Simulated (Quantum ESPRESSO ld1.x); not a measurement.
Spin polarisation of the 5f3 shell in the uranium ion U3+. Start: [Rn] 5f(up 1.5, down 1.5); electrons of 5f are moved from spin down to spin up, other shells keep equal spins. All-electron calculation, scalar-relativistic Kohn-Sham, LDA (Slater exchange, VWN5 correlation), spin-polarised, spherical densities, point nucleus. Program: ld1.x of Quantum ESPRESSO 7.5.

| moment (Bohr magnetons) | E - E(0) (eV) | e(5f up) (eV) | e(5f down) (eV) | 6p down minus up (eV) | 6s down minus up (eV) |
|---|---|---|---|---|---|
| 0 | 0.000 | -25.968 | -25.968 | 0.000 | 0.000 |
| 0.75 | -0.072 | -26.154 | -25.769 | 0.316 | 0.395 |
| 1.5 | -0.289 | -26.325 | -25.556 | 0.632 | 0.790 |
| 2.25 | -0.650 | -26.482 | -25.328 | 0.950 | 1.187 |
| 3 | -1.155 | -26.626 | -25.085 | 1.269 | 1.585 |

At moment 3 the spin-polarisation energy is -1.155 eV and the 5f exchange splitting 1.541 eV, that is 0.514 eV per Bohr magneton; E = -I m^2/4 would give I = 0.513 eV.

Time and hardware: 5 timed runs behind this took 0.92 to 0.98 s of wall time each (median 0.95 s), on one thread (processor not recorded).
